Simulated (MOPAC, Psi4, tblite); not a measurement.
Two rigid molecules brought together: CHF3 ··· H6Si2 (SMILES FC(F)F and [SiH3][SiH3]). Monomers: optimised at B3LYP-D3(BJ) (def2-TZVP), held rigid. Orientation: a higher rigid-body minimum at GFN2-xTB. The monomers approach along the line of their centres of mass (distance R); nothing else relaxes.

Geometry at R = 4.16 Å (first 5 atoms: monomer A):
```
13

F      1.2036    -0.4800    -0.2497
C     -0.0028     0.0580    -0.0234
F     -0.9304    -0.7212    -0.5966
F     -0.2194     0.0746     1.2991
H     -0.0510     1.0686    -0.4295
Si     0.0993     1.2992    -3.6444
Si    -2.0690     2.0648    -3.1883
H      0.1842    -0.1656    -3.4268
H      1.0790     1.9681    -2.7540
H      0.4624     1.5909    -5.0526
H     -2.1523     3.5304    -3.4004
H     -3.0481     1.4000    -4.0825
H     -2.4341     1.7680    -1.7817
``` The table gives interaction energies.

```
R / Å      A      B      C
-----  -----  -----  -----
3.53    4.79   0.86   8.27
3.74    2.11  -0.80   4.35
3.95    0.74  -1.42   2.05
4.16    0.09  -1.54   0.77
4.34   -0.17  -1.47   0.16
4.54   -0.27  -1.31  -0.21
4.86   -0.28  -1.01  -0.40
5.17   -0.22  -0.76  -0.38
5.69   -0.13  -0.45  -0.25
6.37   -0.06  -0.23  -0.14
7.35   -0.02  -0.09  -0.06
8.65   -0.01  -0.03  -0.02
```

Energies in kcal/mol.

Task: Which curve belongs to which method? The methods are GFN2-xTB run with tblite; PM7, restricted, heats of formation run with MOPAC; Psi4 1.11 with DF-SCS-MP2/aug-cc-pVDZ, frozen core, counterpoise-corrected.

Result: A is SCS-MP2/aug-cc-pVDZ; B is GFN2-xTB; C is PM7.
